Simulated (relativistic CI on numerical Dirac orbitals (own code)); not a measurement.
# Bk4+ (5f7) in a crystal field

Calculated by Dirac-Coulomb-Breit CI, orbitals from a KLI potential per configuration, model QED (radiative potential, 1s self-energy scaled to tabulated hydrogen-like ionisation energies), valence Slater integrals scaled by 0.75, one configuration in a parametric crystal field (own radial code).

Field parameters in Wybourne normalisation; cubic f-shell fields have B⁴₄ = √(5/14) B⁴₀ and B⁶₄ = −√(7/2) B⁶₀. The field is a parameter set, without covalency.

S and J are read from ⟨S²⟩ = S(S + 1) and ⟨J²⟩ = J(J + 1) of each level; they are not fictitious spins.

Oh, B40 = -3540, B60 = 1560 cm⁻¹, the lowest 10 levels:

| E (cm⁻¹) | Degeneracy | Irrep | S | J |
| --- | --- | --- | --- | --- |
| 0.0 | 2 | Γ6 | 3.21 | 3.50 |
| 4.1 | 4 | Γ8 | 3.21 | 3.50 |
| 39.1 | 2 | Γ7 | 3.22 | 3.50 |
| 15754 | 4 | Γ8 | 1.97 | 3.55 |
| 16039 | 2 | Γ6 | 2.00 | 3.58 |
| 16941 | 2 | Γ7 | 2.02 | 3.50 |
| 20498 | 4 | Γ8 | 2.28 | 2.75 |
| 20612 | 2 | Γ7 | 2.28 | 3.03 |
| 21385 | 2 | Γ6 | 2.21 | 3.60 |
| 21694 | 4 | Γ8 | 2.21 | 3.71 |

Principal g values of the ground doublet: 4.44, 4.44, 4.44.

D3h, B20 = -1370, B40 = -1820, B60 = -130, B66 = -700 cm⁻¹, the lowest 10 levels:

```tsv
E (cm⁻¹)	Degeneracy	S	J
0.0	2	3.21	3.50
16.4	2	3.22	3.50
39.4	2	3.22	3.50
55.7	2	3.22	3.50
15895	2	1.99	3.50
16197	2	1.99	3.50
16366	2	1.98	3.50
16573	2	1.99	3.50
20568	2	2.28	2.52
20883	2	2.29	2.53
```

Principal g values of the ground doublet: 1.90, 7.62, 7.62.

The next free-ion level lies 16246 cm⁻¹ above the lowest; the field splits the ground level into components whose J stays near 7/2 as long as their spread is small against that gap.

Levels of this model without a field, named by their leading LS term (the scale mimics covalency, so terms lie below those of the real free ion): ⁸S°7/2 0, ⁴D°7/2 16246, ⁶P°5/2 20817, ⁶I°7/2 21778, ⁶I°9/2 22914, ⁶P°3/2 23517, ⁶I°17/2 24772, ⁶I°11/2 25553 cm⁻¹.
